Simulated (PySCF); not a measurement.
BaF (SMILES [F][Ba+]), charge +1, singlet, at a GFN2-xTB geometry (such geometries of metal compounds can be far from the true shape) (core potentials on Ba).

Here is a job for PySCF.
```python
from pyscf import gto, scf, dft, solvent

mol = gto.Mole()
mol.atom = '''
    Ba   -0.00000000   -0.00000000   -0.32543584
    F     0.00000000    0.00000000    2.02493414
'''
mol.basis = 'def2-tzvp'
mol.ecp = {'Ba': 'def2-tzvp'}
mol.charge = 1
mol.verbose = 3
mol.build()

mf = dft.RKS(mol)
mf.xc = 'pbe'
mf = mf.PCM()
mf.with_solvent.method = 'IEF-PCM'
mf.with_solvent.eps = 8.93
mf.kernel()
```

Task: What is the computed Mulliken (on the basis functions themselves) charges in atom order (PBE/def2-TZVP, IEF-PCM(dichloromethane) (PySCF))?

Result: Ba1 1.67, F2 -0.67

Task: Predict the nuclear repulsion energy from PBE/def2-TZVP, IEF-PCM(dichloromethane).

Result: 20.2632 Eh

Task: Predict the number of basis functions from PBE/def2-TZVP, IEF-PCM(dichloromethane).

Result: 71

Task: What total energy does PBE/def2-TZVP, IEF-PCM(dichloromethane) give?

Result: -125.2738 Eh

Task: What HOMO energy does PBE/def2-TZVP, IEF-PCM(dichloromethane) give?

Result: -8.20 eV

Task: Predict the HOMO-LUMO gap from PBE/def2-TZVP, IEF-PCM(dichloromethane).

Result: 5.62 eV
